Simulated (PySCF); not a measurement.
**Cf⁵⁷⁺: ionisation energy**

Cf⁵⁷⁺ [Kr] 4d5 [4d3/2^4 4d5/2^1, M_J = 5/2] → Cf⁵⁸⁺ [Kr] 4d4 [4d3/2^4, M_J = 0], as a difference of total energies. Computed with PySCF 2.14 in an even-tempered Gaussian basis (16 s from 9.6 bohr⁻², ratio 2.8; 14 p from 12 bohr⁻², ratio 2.8; 9 d from 12 bohr⁻², ratio 2.8; 3 f from 48 bohr⁻², ratio 3), with the two-component X2C-1e Hamiltonian. Correlated levels: [Ar] 3d10 frozen; the 90 highest virtual spinors dropped. "Screened" scales the spin-orbit matrix elements by Boettger's factors to mimic the two-electron term; Breit and QED terms are absent.

```csv
method,ionisation energy (eV)
GHF (spin-free),3629.2
GMP2 (spin-free),3629.0
GHF (screened spin-orbit),3579.9
GMP2 (screened spin-orbit),3579.7
```

Breit and QED terms and the two-electron picture change are absent.

The spin-free rows relax to the high-spin LS determinant and lack the spin-orbit shift.

The labels give the starting determinants; with spin-orbit coupling the two ends relaxed to ⟨J²⟩ = 8.75, ⟨L²⟩ = 7.35, ⟨S²⟩ = 2.81 and ⟨J²⟩ = 0.00, ⟨L²⟩ = 2.71, ⟨S²⟩ = 2.71.

For comparison: 3581 ± 6 eV (theoretical estimate listed by NIST; NIST Atomic Spectra Database, ionization energies).
